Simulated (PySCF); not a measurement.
How do the members of this family differ from one of them?

PySCF, wB97X-D/def2-SVPD, density fitting, gas phase; each molecule at its own PBE0-D3(BJ)/def2-SVP geometry, one conformer. Singlet excitations by full TDDFT with frozen cores, triplets by Tamm–Dancoff TDDFT and ionisation energies by ΔSCF, from the lowest of the holes tried. 

Reference: `[H][Si]([H])(C)Cl`, with HOMO energy -10.67 eV, LUMO energy 1.86 eV, lowest singlet excitation 7.72 eV, lowest triplet excitation 7.34 eV, mean polarisability 53.7 au, dipole moment 2.03 D and vertical ionisation energy 11.17 eV.

Changes against it:

```json
{"molecule": "[H][Si]([H])(C)NCC", "change": "one ligand: Cl to NHEt", "Δ HOMO energy (eV)": "+2.18", "Δ LUMO energy (eV)": "+0.43", "Δ lowest singlet excitation (eV)": "-1.42", "Δ lowest triplet excitation (eV)": "-1.25", "Δ mean polarisability (au)": "+20.4", "Δ dipole moment (D)": "-0.99", "Δ vertical ionisation energy (eV)": "-2.49"}
{"molecule": "[H][Si]([H])(C)CC", "change": "one ligand: Cl to Et", "Δ HOMO energy (eV)": "+0.56", "Δ LUMO energy (eV)": "+0.38", "Δ lowest singlet excitation (eV)": "+0.38", "Δ lowest triplet excitation (eV)": "+0.51", "Δ mean polarisability (au)": "+12.7", "Δ dipole moment (D)": "-1.21", "Δ vertical ionisation energy (eV)": "-0.78"}
{"molecule": "[H][Si]([H])(C)CCCC", "change": "one ligand: Cl to nBu", "Δ HOMO energy (eV)": "+0.65", "Δ LUMO energy (eV)": "+0.34", "Δ lowest singlet excitation (eV)": "+0.38", "Δ lowest triplet excitation (eV)": "+0.57", "Δ mean polarisability (au)": "+36.9", "Δ dipole moment (D)": "-1.26", "Δ vertical ionisation energy (eV)": "-1.02"}
{"molecule": "[H][Si]([H])(C)C=C", "change": "one ligand: Cl to vinyl", "Δ HOMO energy (eV)": "+0.99", "Δ LUMO energy (eV)": "-0.46", "Δ lowest singlet excitation (eV)": "-0.98", "Δ lowest triplet excitation (eV)": "-3.00", "Δ mean polarisability (au)": "+12.3", "Δ dipole moment (D)": "-1.31", "Δ vertical ionisation energy (eV)": "-1.19"}
{"molecule": "[H][Si]([H])(C)N1CCCC1", "change": "one ligand: Cl to pyrrolidide", "Δ HOMO energy (eV)": "+2.80", "Δ LUMO energy (eV)": "+0.36", "Δ lowest singlet excitation (eV)": "-1.82", "Δ lowest triplet excitation (eV)": "-1.48", "Δ mean polarisability (au)": "+38.9", "Δ dipole moment (D)": "-0.86", "Δ vertical ionisation energy (eV)": "-3.27"}
{"molecule": "[H][Si]([H])(C)N=C=O", "change": "one ligand: Cl to NCO", "Δ HOMO energy (eV)": "+0.29", "Δ LUMO energy (eV)": "-0.02", "Δ lowest singlet excitation (eV)": "-0.37", "Δ lowest triplet excitation (eV)": "-0.63", "Δ mean polarisability (au)": "+7.3", "Δ dipole moment (D)": "+0.80", "Δ vertical ionisation energy (eV)": "-0.42"}
{"molecule": "[H][Si]([H])(C)N(C)CC", "change": "one ligand: Cl to NMeEt", "Δ HOMO energy (eV)": "+2.63", "Δ LUMO energy (eV)": "+0.37", "Δ lowest singlet excitation (eV)": "-1.57", "Δ lowest triplet excitation (eV)": "-1.26", "Δ mean polarisability (au)": "+32.0", "Δ dipole moment (D)": "-1.22", "Δ vertical ionisation energy (eV)": "-3.08"}
```

Rows whose labels were lost:

```json
{"row": "P", "Δ HOMO energy (eV)": "+2.21", "Δ LUMO energy (eV)": "+0.36", "Δ lowest singlet excitation (eV)": "-1.40", "Δ lowest triplet excitation (eV)": "-1.20", "Δ mean polarisability (au)": "+31.7", "Δ dipole moment (D)": "-0.92", "Δ vertical ionisation energy (eV)": "-2.58"}
{"row": "Q", "Δ HOMO energy (eV)": "+0.80", "Δ LUMO energy (eV)": "+0.43", "Δ lowest singlet excitation (eV)": "-0.31", "Δ lowest triplet excitation (eV)": "-0.17", "Δ mean polarisability (au)": "+3.4", "Δ dipole moment (D)": "-1.68", "Δ vertical ionisation energy (eV)": "-0.91"}
{"row": "R", "Δ HOMO energy (eV)": "+0.61", "Δ LUMO energy (eV)": "+0.07", "Δ lowest singlet excitation (eV)": "-1.84", "Δ lowest triplet excitation (eV)": "-1.94", "Δ mean polarisability (au)": "+15.6", "Δ dipole moment (D)": "+0.46", "Δ vertical ionisation energy (eV)": "-0.73"}
```

Q: Which row belongs to which of `[H][Si]([H])(C)OC` (one ligand: Cl to OMe), `[H][Si]([H])(C)NC(C)C` (one ligand: Cl to NHiPr) and `[H][Si]([H])(C)OC(C)=O` (one ligand: Cl to OAc1)?

A: P = `[H][Si]([H])(C)NC(C)C`, Q = `[H][Si]([H])(C)OC` and R = `[H][Si]([H])(C)OC(C)=O`. P and Q are told apart most clearly by the mean polarisability (+31.7 against +3.4 au); P and R are told apart most clearly by the vertical ionisation energy (-2.58 against -0.73 eV); Q and R are told apart most clearly by the lowest triplet excitation (-0.17 against -1.94 eV); P comes close to the labelled row of `[H][Si]([H])(C)N(C)CC` in every column.

Q: Which row has the smallest HOMO–LUMO gap and which the largest, and does the HOMO or the LUMO shift more there?

A: Smallest, counted from the reference: `[H][Si]([H])(C)N1CCCC1`, -2.44 eV (HOMO +2.80, LUMO +0.36), the larger shift being that of the HOMO. Largest: `[H][Si]([H])(C)CC`, -0.18 eV (HOMO +0.56, LUMO +0.38), the larger shift being that of the HOMO. The gap of the reference itself lies above all of them.

Q: Fit a straight line for the change of the lowest singlet excitation against that of the HOMO energy over the labelled rows, and test it on P, Q and R.

A: Over the 7 labelled rows the slope is -0.764 eV/eV, the intercept +0.33 eV, r = -0.89 and the standard error 0.47 eV. P: predicted -1.36, computed -1.40 eV; Q: predicted -0.28, computed -0.31 eV; R: predicted -0.14, computed -1.84 eV. The mean miss is 0.59 eV, against 0.72 eV for guessing the labelled rows' mean: the line helps only a little.

Timing: 11 timed runs behind this (TDDFT wB97X-D/def2-SVPD; inputs of 8 to 20 atoms) took 20 s to 9.4 min of wall time each (median 80 s), on one thread of various AMD EPYC and Arm Neoverse processors (where recorded). Some hosts were shared, so the times are rough.
